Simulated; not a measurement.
Start from `CO[Si](N)(O)[SiH3]` and change one atom or group to get `CO[Si](N)([SiH3])Cl`.

PBE0-D4/def2-TZVP geometries, multiplicity 1. Each molecule was computed in one conformer, which needn't be the lowest.

```
                                      property  `CO[Si](N)(O)[SiH3]`
             HOMO energy (PBE/def2-TZVPP) / eV                 -5.97
            LUMO energy (PBE0/def2-TZVPP) / eV                  0.45
size of the dipole moment (PBE/def2-TZVPP) / D                  1.47
           LUMO energy (B3LYP/def2-TZVPP) / eV                  0.24
            HOMO energy (PBE0/def2-TZVPP) / eV                 -7.26
         HOMO–LUMO gap (B3LYP/def2-TZVPP) / eV                  7.29
```

Question: Give the same properties after the change, and the shifts. (Estimate.)

Answer: Computed: 
```
                                      property  `CO[Si](N)([SiH3])Cl`  shift
             HOMO energy (PBE/def2-TZVPP) / eV                  -6.26  -0.29
            LUMO energy (PBE0/def2-TZVPP) / eV                   0.16  -0.29
size of the dipole moment (PBE/def2-TZVPP) / D                   2.32   0.85
           LUMO energy (B3LYP/def2-TZVPP) / eV                  -0.03  -0.27
            HOMO energy (PBE0/def2-TZVPP) / eV                  -7.56  -0.30
         HOMO–LUMO gap (B3LYP/def2-TZVPP) / eV                   7.31   0.02
```

Dipoles are sizes alone; their direction can turn.

B3LYP here is the variant with VWN-RPA as its local correlation; programs differ in this.

Positive LUMOs are unbound, so they and the gaps depend on the basis.

Wall times of runs on species here (14 to 15 atoms): PBE0-D4/def2-TZVPP single point (2 runs), 1.8 to 8 s each; PBE0-D4/def2-TZVP relaxation (2 runs), 27 to 68 s each. They ran on one NVIDIA H100 GPU, with 2 threads of AMD EPYC 7R13. The hosts and some GPUs were shared with other jobs. The program was a development build.
